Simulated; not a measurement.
Nudged elastic band run: H3InNO

The input (input.yaml):

```yaml
crystal:
  periodic: [false, false, false]
  atoms:
    - { symbol: "N", position_ang: [-0.987388, -0.014781, -0.764364] }
    - { symbol: In, position_ang: [1.111102, -0.277536, -0.425072] }
    - { symbol: O, position_ang: [1.583729, -0.166254, 1.549537] }
    - { symbol: H, position_ang: [-1.246594, -0.342727, -1.701476] }
    - { symbol: H, position_ang: [-1.193041, 0.992585, -0.781233] }
    - { symbol: H, position_ang: [0.774192, -0.255187, 2.076507] }
magnetization:
  spin_polarized: true
  initial_magnetization: 1
basis:
  gaussian: { orbitals: def2-SVP }
hamiltonian:
  xc: r2scan
neb:
  order_check: false
  images: 7
  f_tol: 0.05
  max_iterations: 60
  initial_path: idpp
  final_atoms:
    - { symbol: "N", position_ang: [-1.06790442, -0.05673686, -0.96746302] }
    - { symbol: In, position_ang: [0.86105754, -0.50580875, -0.24172692] }
    - { symbol: O, position_ang: [0.9082954, -0.06436759, 1.74141654] }
    - { symbol: H, position_ang: [-1.1349158, -0.12826086, -1.98640165] }
    - { symbol: H, position_ang: [-1.29375901, 0.91906956, -0.74332706] }
    - { symbol: H, position_ang: [1.76922628, -0.22779551, 2.15140111] }
```

Command:

```bash
$ dft run input.yaml --threads 2 --pin off --max-ram 3072MiB --backend cpu --events-out ev --progress --plain --runs-dir out
```

Output, in part (warnings, iteration lines, the closing report on the highest movable image, with atoms numbered from 0):

```
NEB end point (image 0): max|allowed force component| = 1.201e-2 eV/Å (the criterion of neb.relax_end_points is 1.000e-2)
NEB end point (image 8): max|allowed force component| = 1.822e-3 eV/Å (the criterion of neb.relax_end_points is 1.000e-2)
NEB iter   1: max|band force component| = 1.863e0 eV/Å  barrier→ = 0.2519 eV  barrier← = 0.3326 eV  Δτ_max = 0.0742 Å  (289 SCF iters)
NEB iter   2: max|band force component| = 5.859e-1 eV/Å  barrier→ = 0.1642 eV  barrier← = 0.2449 eV  Δτ_max = 0.0901 Å  (250 SCF iters)
NEB iter   3: max|band force component| = 4.393e-1 eV/Å  barrier→ = 0.0996 eV  barrier← = 0.1804 eV  CI = image 4  Δτ_max = 0.1916 Å  (248 SCF iters)
NEB iter   4: max|band force component| = 3.910e-1 eV/Å  barrier→ = 0.0434 eV  barrier← = 0.1241 eV  CI = image 3  Δτ_max = 0.1608 Å  (265 SCF iters)
NEB iter   5: max|band force component| = 1.743e-1 eV/Å  barrier→ = 0.0298 eV  barrier← = 0.1105 eV  CI = image 3  Δτ_max = 0.0383 Å  (247 SCF iters)
NEB iter   6: max|band force component| = 7.376e-2 eV/Å  barrier→ = 0.0280 eV  barrier← = 0.1087 eV  CI = image 3  Δτ_max = 0.0280 Å  (250 SCF iters)
NEB iter   7: max|band force component| = 4.879e-2 eV/Å  barrier→ = 0.0273 eV  barrier← = 0.1080 eV  CI = image 3  Δτ_max = 0.0000 Å  (491 SCF iters)
Total energy: -8756.54913382 eV, -321.7972452659 hartree
Atom 0 at    -0.867282    -0.021074    -1.029641 Å, force    -0.008537     0.020950    -0.006879 eV/Å
Atom 1 at     0.959186    -0.627335    -0.138459 Å, force    -0.000358    -0.018061    -0.049226 eV/Å
Atom 2 at     1.179031     0.144754     1.735010 Å, force    -0.003773     0.010604     0.038285 eV/Å
Atom 3 at    -0.916028    -0.247257    -2.027736 Å, force     0.010567    -0.007036     0.016742 eV/Å
Atom 4 at    -0.945105     1.001661    -0.975160 Å, force     0.000017    -0.010928     0.002160 eV/Å
Atom 5 at     0.632198    -0.314649     2.389885 Å, force     0.002083     0.004470    -0.001083 eV/Å
Dipole moment:    -0.126532    -0.129127    -0.328551 e Å
```

The forces met the threshold. A vibrational analysis at the climbing image gives one clearly imaginary mode, 202i cm⁻¹: a first-order saddle point.

Final band (atoms are numbered from 1 in the order of the input):

```csv
image,path coordinate (Å),energy (eV),dihedral N1–In2–O3–H6 (°)
0,0.00,0.000,16
1,0.22,0.005,31
2,0.44,0.019,53
3,0.66,0.027,76
4,0.88,0.019,98
5,1.09,-0.007,120
6,1.31,-0.040,140
7,1.53,-0.069,161
8,1.75,-0.081,-179
```

Run time: 2.4 min on 2 threads of Intel(R) Xeon(R) Platinum 8488C (Sapphire Rapids) (shared host), peak memory 0.22 GiB.
